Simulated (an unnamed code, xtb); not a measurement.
## C3H7BO2Si: which of two isomers lies lower

Structure I is `C#CBO[SiH2]OC`, a singlet and structure II is `C=C1COB(O)[SiH2]1`, a singlet. Both are isolated molecules in the gas phase, relaxed with PBE0-D3(BJ)/def2-SVP, each in the lowest conformer that the search found.

I (Å):

```xyz
14

C    -3.8364   -0.9777    0.7885
C    -2.7801   -0.4515    0.4867
C     2.3115   -1.7401   -1.6865
B    -1.4583    0.2406    0.1131
O    -0.3267   -0.4609   -0.1026
O     1.0639   -2.3395   -1.4544
Si    0.1139   -2.0827   -0.1345
H    -4.7698   -1.4417    1.0542
H    -1.4141    1.4457    0.0125
H     0.8764   -2.3216    1.1227
H    -1.0732   -2.9547   -0.2853
H     2.2090   -0.6626   -1.9011
H     2.9934   -1.8569   -0.8242
H     2.7773   -2.2236   -2.5579
```

II (Å):

```xyz
14

C    -1.7230    0.6762   -1.1708
C    -0.6430    0.9150   -1.9215
C    -0.0666   -0.1270   -2.8605
B     1.8807    1.2971   -2.8262
O     1.3074    0.0971   -3.1393
O     3.1804    1.5212   -3.1206
Si    0.4721    2.4464   -1.9452
H    -2.1403    1.4353   -0.5028
H    -2.2427   -0.2910   -1.1889
H    -0.1676   -1.1425   -2.4433
H    -0.6143   -0.1138   -3.8204
H     3.5807    0.7527   -3.5486
H    -0.0860    3.5402   -2.8036
H     0.7144    2.9970   -0.5777
```

Quicker runs give these differences E(II) − E(I): GFN2-xTB +24.45 kcal/mol; HF/STO-3G −41.08 kcal/mol (at GFN2-xTB geometries); r2SCAN-D4/def2-SVP −17.83 kcal/mol (at GFN2-xTB geometries).

Question: Estimate E(II) − E(I) at the level CCSD(T)/def2-SVP + ΔMP2/def2-TZVPP.

Answer: Too close to call at this level: CCSD(T)/def2-SVP + ΔMP2/def2-TZVPP gives E(II) − E(I) = −0.66 kcal/mol.

The same difference at several levels:

```csv
level,geometry,E(II) − E(I) (kcal/mol),departure from the last row (kcal/mol),"job, with rough time for the two"
GFN2-xTB,GFN2-xTB,+24.45,+25.11,optimisation
HF/STO-3G,GFN2-xTB,−41.08,−40.41,"single point, 0.28 s"
r2SCAN-D4/def2-SVP,GFN2-xTB,−17.83,−17.17,"single point, 2.8 s"
PBE0-D3(BJ)/def2-SVP,PBE0-D3(BJ)/def2-SVP,−20.16,−19.50,"optimisation, 63 s"
HF/def2-SVP,PBE0-D3(BJ)/def2-SVP,+0.69,+1.35,part of the CCSD(T) run
MP2/def2-SVP,PBE0-D3(BJ)/def2-SVP,−5.75,−5.09,part of the CCSD(T) run
CCSD(T)/def2-SVP,PBE0-D3(BJ)/def2-SVP,−8.91,−8.25,single point
CCSD(T)/def2-SVP + ΔMP2/def2-TZVPP,PBE0-D3(BJ)/def2-SVP,−0.66,,"single point, 46 s"
```

As drawn, II has 1 C=C, 1 C–C, 1 B–O, 1 B–Si, 1 C–Si, 1 O–H in place of 1 C≡C, 1 C–B, 2 O–Si, 1 B–H. Structure I has no ring, II a 5-membered ring.

The largest departure from CCSD(T)/def2-SVP + ΔMP2/def2-TZVPP is that of HF/STO-3G, 40.41 kcal/mol. The last row adds to CCSD(T) the change of the MP2 difference between the two basis sets, here +8.25 kcal/mol, a large step that makes the value less sure.

With thermal terms from frequencies at re-optimised GFN2-xTB minima (ideal gas, soft modes damped towards free rotors, one conformer each, 298.15 K, 1 atm): on the last row, ΔE + ΔZPE = +1.95, ΔH = +0.59, ΔG = +4.25 kcal/mol.

The correlated steps freeze 11 core orbitals. Codes used: unnamed code, xtb 6.7.1; the last row on 4 threads of Arm Neoverse V2 on a shared host.

Wall time of the runs with 14 atoms in the input: unnamed code (10 runs), 0.14 to 38 s each. They ran on 4 threads of Arm Neoverse V2. Each time covers all that its run computed. The machines were shared, so the times are rough. The unnamed code was a development build.
